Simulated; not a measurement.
Start from `C=C(C)[SiH2]F` and change one atom or group to get `C=C(C)OC`.

PBE0-D4/def2-TZVP geometries, multiplicity 1. Each molecule was computed in one conformer, which needn't be the lowest.

```json
{"property": "size of the dipole moment (B3LYP/def2-TZVPP) / D", "`C=C(C)[SiH2]F`": "1.81"}
{"property": "size of the dipole moment (PBE/def2-TZVPP) / D", "`C=C(C)[SiH2]F`": "1.77"}
{"property": "HOMO energy (ωB97M-V/def2-TZVPP) / eV", "`C=C(C)[SiH2]F`": "-9.99"}
{"property": "HOMO energy (B3LYP/def2-TZVPP) / eV", "`C=C(C)[SiH2]F`": "-7.54"}
{"property": "HOMO–LUMO gap (B3LYP/def2-TZVPP) / eV", "`C=C(C)[SiH2]F`": "6.95"}
{"property": "LUMO energy (PBE/def2-TZVPP) / eV", "`C=C(C)[SiH2]F`": "-1.37"}
```

Q: What does the change do to each property? (An estimate is asked.)

A: the program gave:
```
                                        property  `C=C(C)OC`  shift
size of the dipole moment (B3LYP/def2-TZVPP) / D        0.54  -1.27
  size of the dipole moment (PBE/def2-TZVPP) / D        0.53  -1.24
           HOMO energy (ωB97M-V/def2-TZVPP) / eV       -8.77   1.22
             HOMO energy (B3LYP/def2-TZVPP) / eV       -6.32   1.22
           HOMO–LUMO gap (B3LYP/def2-TZVPP) / eV        7.10   0.15
               LUMO energy (PBE/def2-TZVPP) / eV        0.02   1.39
```

With PBE0 the HOMO rises by 1.24 eV and the LUMO rises by 1.41 eV, so the gap widens by about 0.17 eV. PBE moves the HOMO by 1.31 eV and ωB97M-V by 1.22 eV. Dipoles are sizes alone; their direction can turn.

B3LYP here is the variant with VWN-RPA as its local correlation; programs differ in this.

Positive LUMOs are unbound, so they and the gaps depend on the basis.

Wall times of runs on species here (12 to 13 atoms): PBE0-D4/def2-TZVPP single point (2 runs), 2.2 to 2.6 s each; B97M-V/def2-TZVPP single point, 8 s; wB97M-V/def2-TZVPP single point (2 runs), 9 to 11 s each; PBE0-D4/def2-TZVP relaxation (2 runs), 17 to 22 s each; PBE0-D4/def2-TZVP vibrational analysis, 2.7 min. They ran on 4 threads of Arm Neoverse V1 or Arm Neoverse V2. The hosts were shared, and the program was a development build.
